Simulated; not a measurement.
`C[N]([GeH3])[SiH2]F` + `CN[SiH3]` → `[SiH3]N[CH2][GeH3]` + `CN[SiH2]F`  (formal exchange of groups at a Ge–N bond)

Isolated molecules relaxed with PBE0-D4/def2-TZVP; ΔE leaves out vibrations. CCSD(T)/CBS adds triple-zeta CCSD(T) − MP2 to the extrapolated MP2 energy (def2 sets, frozen cores). For Ge outer-core shells are correlated without core-valence functions, which leaves a few kJ/mol of doubt a bond. Scalar relativity is left out up to krypton. One conformer a species, not always the lowest.

```json
{"species": "`C[N]([GeH3])[SiH2]F`", "HF/CBS(def2) energy (Eh)": "-2560.97216"}
{"species": "`CN[SiH3]`", "HF/CBS(def2) energy (Eh)": "-385.40185"}
{"species": "`[SiH3]N[CH2][GeH3]`", "HF/CBS(def2) energy (Eh)": "-2461.96841"}
{"species": "`CN[SiH2]F`", "HF/CBS(def2) energy (Eh)": "-484.39245"}
```

(1) Work out ΔE.

Largest T1 diagnostic among the species: 0.012.

Answers

(1) ΔE = (-2461.96841) + (-484.39245) − (-2560.97216) − (-385.40185) = 0.01315 Eh = +0.36 eV. CCSD(T)/CBS gives +0.31 eV.

Leaving LDA and LC-ωPBE aside and taking each functional with its dispersion term where it has one, the values, not all of them listed here, spread over 0.10 eV, from PBE-D4 to BHLYP-D4. From BLYP to BHLYP (50 % exact exchange), in def2-TZVPP and without D4, ΔE moves by +0.07 eV.

Wall-clock times of runs on species here: PBE0-D4/def2-TZVP vibrational analysis (4 runs), 2 to 3.2 min each. They ran on 2 to 4 threads of AMD EPYC 7R13 (where recorded), plus one NVIDIA H100 GPU for one of the runs. Some shared hosts and GPUs; development build.
